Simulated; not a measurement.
`CCB(S)O[SiH3]` + H–F → `CCB(F)S` + `O[SiH3]`  (ligand exchange at a B–O bond)

Isolated molecules relaxed with PBE0-D4/def2-TZVP; ΔE leaves out vibrations. CCSD(T)/CBS is the MP2 limit (def2-TZVPP, def2-QZVPP) plus CCSD(T) − MP2 in def2-TZVPP, frozen cores. This one scheme is used for every species. Functionals use def2-TZVPP. B3LYP here is the variant with VWN-RPA as its local correlation; programs differ in this. Each species was taken in one conformer, which may not be the lowest.

```
        species  B3LYP energy (Eh)
`CCB(S)O[SiH3]`         -869.65669
            H–F         -100.49272
      `CCB(F)S`         -602.93226
      `O[SiH3]`         -367.22653
```

Task: Work out ΔE.

Result: ΔE = (-602.93226) + (-367.22653) − (-869.65669) − (-100.49272) = -0.00938 Eh = -5.9 kcal/mol. CCSD(T)/CBS gives -1.4 kcal/mol.

Largest T1 diagnostic among the species: 0.012.

In def2-TZVPP, CCSD(T) changes the Hartree–Fock value by +3.5 kcal/mol (the triples alone add +0.5 kcal/mol) and MP2 changes it by +4.3 kcal/mol. The D4 term adds +3.3 kcal/mol with B3LYP and +1.9 kcal/mol with PBE0; it sums over pairs of atoms, weighted by their polarisabilities, and B3LYP, whose exchange is more repulsive, gets the larger term.

Wall times of runs on species here (2 to 11 atoms): CCSD(T)/def2-QZVPP single point, 0.75 s on 2 threads; PBE0-D4/def2-TZVP vibrational analysis (3 runs), 1.2 s to 2.1 min each on 2 to 4 threads. The processor was Arm Neoverse V2 (where recorded). Some hosts were shared, and the program was a development build.
